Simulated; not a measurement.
Relaxation path of trigermane (intended: SMILES [GeH3][GeH2][GeH3]) (torsions set: Ge1-Ge2-Ge3-H9 = 90 deg, H4-Ge1-Ge2-Ge3 = 0 deg). Level of theory: PBE0/def2-TZVP, restricted.

SMILES: [GeH3][GeH2][GeH3]
```xyz
11

Ge     0.8477     1.8396     0.1747
Ge    -0.8971     0.2220     0.0625
Ge    -0.1815    -2.0253    -0.2381
H      2.2345     1.2802     0.0441
H      0.7429     2.8850    -0.9011
H      0.8606     2.6123     1.4639
H     -1.8833     0.6130    -1.0145
H     -1.7377     0.3242     1.3159
H      0.0533    -2.7275     1.0658
H      1.1179    -2.1408    -0.9857
H     -1.1575    -2.8825    -0.9877
```
Charge 0, spin multiplicity 1.

Energy above the end point at the optimiser's evaluations (trial steps that it rejected included):

```json
[
 {"evaluation": "1", "kcal/mol": "5.05"},
 {"evaluation": "3", "kcal/mol": "1.27"},
 {"evaluation": "4", "kcal/mol": "0.94"},
 {"evaluation": "6", "kcal/mol": "0.89"},
 {"evaluation": "8", "kcal/mol": "0.79"},
 {"evaluation": "9", "kcal/mol": "0.75"},
 {"evaluation": "11", "kcal/mol": "0.65"},
 {"evaluation": "12", "kcal/mol": "0.61"},
 {"evaluation": "14", "kcal/mol": "0.59"},
 {"evaluation": "16", "kcal/mol": "0.53"},
 {"evaluation": "17", "kcal/mol": "0.49"},
 {"evaluation": "19", "kcal/mol": "0.36"},
 {"evaluation": "21", "kcal/mol": "0.17"},
 {"evaluation": "22", "kcal/mol": "0.16"},
 {"evaluation": "24", "kcal/mol": "0.05"},
 {"evaluation": "25", "kcal/mol": "0.03"},
 {"evaluation": "27", "kcal/mol": "0.01"},
 {"evaluation": "29", "kcal/mol": "0.00"},
 {"evaluation": "30", "kcal/mol": "0.00"},
 {"evaluation": "32", "kcal/mol": "0.00"}
]
```

Distances along the way (Å):

| evaluation | Ge2–Ge3 | Ge1–Ge2 | Ge3–H9 |
|---|---|---|---|
| 1 | 2.38 | 2.38 | 1.50 |
| 7 | 2.43 | 2.43 | 1.54 |
| 13 | 2.42 | 2.43 | 1.54 |
| 19 | 2.43 | 2.43 | 1.54 |
| 25 | 2.43 | 2.43 | 1.54 |
| 32 | 2.43 | 2.43 | 1.54 |

Outcome: the intended bonds are there; minimum (C2v).
